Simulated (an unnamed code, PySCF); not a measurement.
Ga(Cl)3(NH3) cation (Cl₃GaH₃N), SMILES N.[Cl][Ga]([Cl])[Cl] (of its parts, which are bonded in the computed structure), charge +1, multiplicity 2. Atoms are numbered in the order given.

```xyz
8

Ga     0.2285    -0.1311    -0.1715
Cl     1.9868    -1.1263     0.3716
Cl    -1.8421    -0.5375     0.5776
Cl    -0.4920     1.8503     0.5825
N      0.0541    -0.0282    -2.1750
H      0.0102     0.9416    -2.5091
H     -0.7967    -0.4933    -2.5125
H      0.8512    -0.4754    -2.6430
```
Charge +1, spin multiplicity 2.

Geometry optimised at PBE0-D3(BJ)/def2-SVP. The multiplicity is an assumed one; no other spin state was optimised. The isomer is the one that the SMILES or the coordinates give; other isomers of the formula were not compared.

Two levels are set side by side: PBE-D3(BJ)/def2-SVP (unnamed code) and PBE0-D3(BJ)/def2-SVP (unnamed code). Each level has its own optimised geometry; the coordinates shown are those of the second. Frequencies come from the Hessian of PySCF at each geometry. Differences are taken from unrounded values.

```json
[
 {"quantity": "mean bond length (Å)", "PBE0-D3(BJ)": "1.666", "PBE-D3(BJ)": "1.681", "PBE-D3(BJ) minus PBE0-D3(BJ)": "0.015"},
 {"quantity": "bond Ga1–Cl2 (Å)", "PBE0-D3(BJ)": "2.092", "PBE-D3(BJ)": "2.109", "PBE-D3(BJ) minus PBE0-D3(BJ)": "0.017"},
 {"quantity": "bond Ga1–Cl3 (Å)", "PBE0-D3(BJ)": "2.239", "PBE-D3(BJ)": "2.258", "PBE-D3(BJ) minus PBE0-D3(BJ)": "0.019"},
 {"quantity": "bond Ga1–Cl4 (Å)", "PBE0-D3(BJ)": "2.239", "PBE-D3(BJ)": "2.258", "PBE-D3(BJ) minus PBE0-D3(BJ)": "0.019"},
 {"quantity": "bond Ga1–N5 (Å)", "PBE0-D3(BJ)": "2.014", "PBE-D3(BJ)": "2.039", "PBE-D3(BJ) minus PBE0-D3(BJ)": "0.025"},
 {"quantity": "bond N5–H6 (Å)", "PBE0-D3(BJ)": "1.027", "PBE-D3(BJ)": "1.035", "PBE-D3(BJ) minus PBE0-D3(BJ)": "0.008"},
 {"quantity": "bond N5–H7 (Å)", "PBE0-D3(BJ)": "1.027", "PBE-D3(BJ)": "1.035", "PBE-D3(BJ) minus PBE0-D3(BJ)": "0.008"},
 {"quantity": "bond N5–H8 (Å)", "PBE0-D3(BJ)": "1.027", "PBE-D3(BJ)": "1.035", "PBE-D3(BJ) minus PBE0-D3(BJ)": "0.008"},
 {"quantity": "highest harmonic wavenumber (cm⁻¹)", "PBE0-D3(BJ)": "3554", "PBE-D3(BJ)": "3444", "PBE-D3(BJ) minus PBE0-D3(BJ)": "-110"},
 {"quantity": "mean harmonic wavenumber (cm⁻¹)", "PBE0-D3(BJ)": "1047", "PBE-D3(BJ)": "1011", "PBE-D3(BJ) minus PBE0-D3(BJ)": "-37"},
 {"quantity": "zero-point energy (kcal/mol)", "PBE0-D3(BJ)": "26.95", "PBE-D3(BJ)": "26.01", "PBE-D3(BJ) minus PBE0-D3(BJ)": "-0.94"}
]
```

GGA bonds tend to be longer and softer than those of functionals with exact exchange. Differences between two approximate levels are no errors against the true value.
